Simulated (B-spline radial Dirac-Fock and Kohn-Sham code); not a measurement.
**Photoelectron lines of Am³⁺ at 95.8 eV**

System: Am³⁺, 1s2 2s2 2p6 3s2 3p6 3d10 4s2 4p6 4d10 4f14 5s2 5p6 5d10 5f6 6s2 6p6.

Input of the calculation (task.json; shells as n, l, electrons):

```json
{"items": [{
  "Z": 95,
  "q": 3,
  "cfg": [[1, 0, 2], [2, 0, 2], [2, 1, 6], [3, 0, 2], [3, 1, 6], [3, 2, 10], [4, 0, 2], [4, 1, 6], [4, 2, 10], [4, 3, 14], [5, 0, 2], [5, 1, 6], [5, 2, 10], [5, 3, 6], [6, 0, 2], [6, 1, 6]],
  "A": 243,
  "rrms": 5.9048,
  "do": ["binding", "quiet", "photo"],
  "hv": [33.0, 34.9, 36.8, 77.4, 83.0, 91.1, 95.8, 377.0, 587.0, 816.0, 968.0, 1090.0, 1100.0, 1390.0, 2880.0, 7280.0, 8300.0, 9290.0, 16800.0, 55500.0, 61100.0, 68500.0, 112000.0, 139000.0]
}]}
```

Command: `python xray_run.py task.json out`

Model: independent-particle photoionisation in a Dirac-Hartree-Slater potential with a Latter tail, all multipoles, thresholds from Dirac-Fock ΔSCF. Program: a radial atomic solver. The asymmetry parameter β is from the dipole term alone. Kinetic energies are from the vacuum level. Open shells are spread statistically over j, without multiplet splitting.

The last column is dσ/dΩ = σ/(4π) · [1 − (β/2) P₂(cos θ)] at θ = 0° from the beam of unpolarised light.

```tsv
subshell	electrons	binding (eV)	kinetic (eV)	σ (kb)	β	dσ/dΩ (kb/sr)
5f5/2	2.57	34.49	61.31	3260	0.46	200
5f7/2	3.43	33.28	62.52	4050	0.49	244
6s	2	86.46	9.34	97.0	-0.85	11.0
6p1/2	2	62.63	33.17	431	1.72	4.88
6p3/2	4	50.69	45.11	320	0.52	18.8
```

Branching ratios of the spin-orbit partners (statistical value in brackets): 5f 1.24 (1.33), 6p 0.74 (2.00).

At such low photon energies correlation between channels can change these cross sections by tens of per cent.

Run: 9.2 s of CPU time on 1 thread of Intel(R) Xeon(R) Platinum 8375C CPU @ 2.90GHz (shared host), peak memory 0.49 GiB.
